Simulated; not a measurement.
A set of 12 reactions (ligand exchange), with CCSD(T)/CBS values in kJ/mol:

```tsv
reaction	ΔE
`C[SiH2][Zn][NH2]` + `C[NH][AlH2]` → `C[SiH2][N](C)[AlH2]` + `[NH2][ZnH]`	-32.3
`[GeH3][CH2]N1C=C1` + `[CH3][AlH][SH]` → `[CH3][AlH][S][GeH3]` + `CN1C=C1`	-65.8
`B[S][AlH2]` + `C[SiH2]N` → `BN[SiH2]C` + `[AlH2][SH]`	-60.9
`CN(C)[SiH2]S` + `BNC` → `BN(C)[SiH2]S` + `CNC`	23.6
`[CH3][In]([NH2])[NH2]` + HBr → `[CH3][In]([NH2])[Br]` + NH₃	-142.4
`O[SiH](Cl)O[Si](O)(F)F` + NH₃ → `N[SiH](O)Cl` + `O[Si](O)(F)F`	66.1
`CCB(S)Br` + H–F → `CCB(F)Br` + H₂S	-57.0
`[Li][OH]` + HI → `[Li][I]` + H₂O	-125.9
`CC[SiH2][SiH3]` + H₂Te → `CC[SiH2][TeH]` + SiH₄	-69.1
`[CH3][Al]([CH3])[O]B(O)O` + `BN` → `B[NH][Al]([CH3])[CH3]` + `OB(O)O`	66.0
`[CH3][Sn][NH2]` + `[SiH3]N[SiH3]` → `[NH2][Sn][N]([SiH3])[SiH3]` + CH₄	-94.0
`CO[SiH2]S[SiH2]Cl` + HCl → `Cl[SiH2]S[SiH2]Cl` + CH₃OH	1.4
```

Isolated molecules relaxed with PBE0-D4/def2-TZVP; ΔE leaves out vibrations. CBS: MP2 limit from def2 TZ/QZ plus the TZ coupled-cluster correction, frozen cores. This one scheme is used for every species. DFT in def2-TZVPP. def2 core potentials past Kr. For Br, Ge, I, In, Li, Sn, Te outer-core shells are correlated without core-valence functions, which leaves a few kJ/mol of doubt a bond. Scalar relativity is left out up to krypton. Each species was taken in one conformer, which may not be the lowest.

(1) Give the mean, mean absolute and largest difference (level minus CCSD(T)/CBS, kJ/mol) for: PBE-D4, PBE0-D4, ωB97X-V, ωB97M-V, B2PLYP, r2SCAN, HF/def2-TZVPP, MP2/def2-TZVPP, SCS-MP2/def2-TZVPP, CCSD(T)/def2-TZVPP, HF/def2-QZVPP, MP2/def2-QZVPP, SCS-MP2/def2-QZVPP, MP2/CBS(def2). (Estimate.)

The largest T1 diagnostic in the set is 0.016, for `[NH2][ZnH]` (customary mark 0.02).

CCSD(T)/CBS is a level of theory with its own doubt, and the functionals carry their triple-zeta basis error, so these figures describe this set and don't rank the functionals.

## Answers

(1) The calculation gave: 
```csv
level,mean,mean absolute,largest
PBE-D4,3.0,5.7,14.9
PBE0-D4,0.3,4.5,9.3
ωB97X-V,0.0,3.5,-13.3
ωB97M-V,-0.7,3.4,-12.9
B2PLYP,0.5,4.4,-14.2
r2SCAN,-0.4,4.3,-12.3
HF/def2-TZVPP,-6.6,11.7,-37.9
MP2/def2-TZVPP,-1.1,2.7,-9.9
SCS-MP2/def2-TZVPP,-0.8,2.7,-9.3
CCSD(T)/def2-TZVPP,0.9,3.2,6.6
HF/def2-QZVPP,-6.4,11.9,-39.0
MP2/def2-QZVPP,-1.6,3.3,-11.2
SCS-MP2/def2-QZVPP,-1.2,2.1,-7.2
MP2/CBS(def2),-2.0,4.4,-13.9
```

Wall times of runs on species here (2 to 15 atoms): PBE-D4/def2-TZVPP single point (47 runs), 0.2 to 10 s each on 2 to 4 threads, plus one NVIDIA H100 GPU for 3 of the runs; wB97X-V/def2-TZVPP single point (47 runs), 0.4 to 20 s each on 2 to 4 threads, plus one NVIDIA H100 GPU for 3 of the runs; CCSD(T)/def2-TZVPP single point (45 runs), 0.25 s to 16 min each on 2 to 4 threads, plus one NVIDIA H100 GPU for 8 of the runs; PBE0-D4/def2-TZVP vibrational analysis (36 runs), 0.8 s to 4.9 min each on 2 to 4 threads, plus one NVIDIA H100 GPU for one of the runs. They ran on various AMD EPYC, Arm Neoverse and Intel Xeon processors (where recorded). Some hosts and some GPUs were shared, so the times are rough. The program was a development build.
